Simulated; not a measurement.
Initial-state core-level shifts of neutral uranium when its valence configuration changes from [Rn] 5f3 6d1 7s2. Method: Dirac Kohn-Sham, PBEsol, spin-unpolarised, spherical densities, finite nucleus; open shells fill j = l - 1/2 first; Fermi nuclear charge, rms radius 5.8571 fm; computed with a radial shooting solver on a logarithmic mesh with Libxc functionals. Shifts are changes of the shell-averaged eigenvalues in eV (positive: less bound); the change of the density at the nucleus, which sets a Mossbauer isomer shift, is in e/bohr^3, on a base of 6.127e+06.

| valence | 3s | 4d | 4f | 6s | density at nucleus |
|---|---|---|---|---|---|
| 5f3 6d1 7s1 7p1 | -1.002 | -1.005 | -1.004 | -1.026 | -128.1 |
| 5f1 6d1 7s2 7p2 | -15.248 | -15.023 | -15.102 | -10.348 | +413.7 |
| 5f4 6d1 7s1 | +4.434 | +4.398 | +4.422 | +3.095 | -238.7 |
| 5f1 6d1 7p4 | -18.079 | -17.852 | -17.931 | -13.093 | -2.4 |
| 5f4 6d1 7p1 | +3.616 | +3.575 | +3.600 | +2.184 | -358.6 |
| 5f2.5 6d1.5 7s2 | -2.298 | -2.264 | -2.282 | -1.329 | +60.7 |
| 5f3 7s2 7p1 | -2.167 | -2.167 | -2.164 | -2.228 | +54.1 |
| 5f3 6d2 7s1 | +0.926 | +0.926 | +0.924 | +0.995 | -157.9 |

Timing: 9 timed runs behind this took 0.18 to 0.29 s of wall time each (median 0.19 s), on one thread (processor not recorded).
